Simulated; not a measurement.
Values are calculated unless marked as measured or tabulated.
All-electron atom: Bh4+ in [Rn] 5f14 6d3.

Code: a radial shooting solver on a logarithmic mesh with Libxc functionals. Model: non-relativistic Kohn-Sham, PBE, spin-polarised, spherical densities, point nucleus; open shells are filled with parallel spins first (spin-orbit coupling, left out, can overturn this in heavy ions); relativity is left out, which matters for an element this heavy.

Energy parts (eV):
part                       energy
total                  -999643.29
kinetic                 999473.93
electron-nucleus      -2366958.01
Hartree                 382994.26
exchange-correlation    -15153.47

Orbitals (lengths in bohr, moments of r in powers of bohr; <r^-3> diverges for s and p1/2):
| orbital | occ. | eigenvalue (eV) | <r^-3> | <r> |
|---|---|---|---|---|
| 1s up | 1 | -137510.8 | - | 0.01412 |
| 1s down | 1 | -137510.8 | - | 0.01412 |
| 2s up | 1 | -24626.51 | - | 0.05876 |
| 2s down | 1 | -24626.39 | - | 0.05876 |
| 2p up | 3 | -23947.96 | 45090 | 0.04946 |
| 2p down | 3 | -23947.86 | 45090 | 0.04946 |
| 3s up | 1 | -6553.942 | - | 0.1446 |
| 3s down | 1 | -6553.901 | - | 0.1446 |
| 3p up | 3 | -6210.588 | 10540 | 0.1366 |
| 3p down | 3 | -6210.550 | 10540 | 0.1366 |
| 3d up | 5 | -5568.781 | 1951 | 0.1177 |
| 3d down | 5 | -5568.712 | 1951 | 0.1177 |
| 4s up | 1 | -1821.718 | - | 0.3005 |
| 4s down | 1 | -1821.652 | - | 0.3005 |
| 4p up | 3 | -1654.680 | 2930 | 0.2978 |
| 4p down | 3 | -1654.608 | 2930 | 0.2978 |
| 4d up | 5 | -1340.993 | 508.1 | 0.2895 |
| 4d down | 5 | -1340.903 | 508.1 | 0.2895 |
| 4f up | 7 | -899.8534 | 141.7 | 0.2686 |
| 4f down | 7 | -899.7685 | 141.7 | 0.2686 |
| 5s up | 1 | -451.6267 | - | 0.5954 |
| 5s down | 1 | -451.4661 | - | 0.5955 |
| 5p up | 3 | -380.4979 | 791.6 | 0.6121 |
| 5p down | 3 | -380.3400 | 791.4 | 0.6121 |
| 5d up | 5 | -252.2697 | 120.6 | 0.6540 |
| 5d down | 5 | -252.0971 | 120.6 | 0.6537 |
| 5f up | 7 | -92.7165 | 23.20 | 0.7870 |
| 5f down | 7 | -92.3512 | 23.34 | 0.7835 |
| 6s up | 1 | -100.3323 | - | 1.289 |
| 6s down | 1 | -98.6400 | - | 1.281 |
| 6p up | 3 | -78.4932 | 137.0 | 1.406 |
| 6p down | 3 | -76.5432 | 140.5 | 1.398 |
| 6d up | 3 | -44.9289 | 13.91 | 1.775 |
| 6d down | 0 | -42.6641 | 14.07 | 1.779 |
| 7s up | 0 | -34.0146 | - | 2.790 |
| 7s down | 0 | -32.4086 | - | 2.805 |
| 7p up | 0 | -27.9904 | 27.54 | 3.123 |

The highest occupied level is 6d up at -44.929 eV. The electron density at the nucleus is 8.887e+05 e/bohr^3. Spin moment in Bohr magnetons: 3. Summed over all electrons, <r^2> = 49.02 bohr^2, which gives a Langevin (diamagnetic) susceptibility term of -38.8 x 10^-6 cm^3/mol. The spin density at the nucleus is -3.702 e/bohr^3 (1s -0.027, 2s -0.101, 3s -0.136, 4s 0.005, 5s 0.342, 6s -3.785). The density falls to 0.001 e/bohr^3 at r = 3.37 bohr. For comparison, the ionisation energy in NIST's Atomic Spectra Database is 49.0 eV (semi-empirical). In exact Kohn-Sham theory the highest level is minus the ionisation energy, but local and semilocal functionals leave it too shallow, through self-interaction and a potential that decays too fast; potentials with the right tail come closer.

The run behind this took 0.24 s of wall time on one thread (processor not recorded).
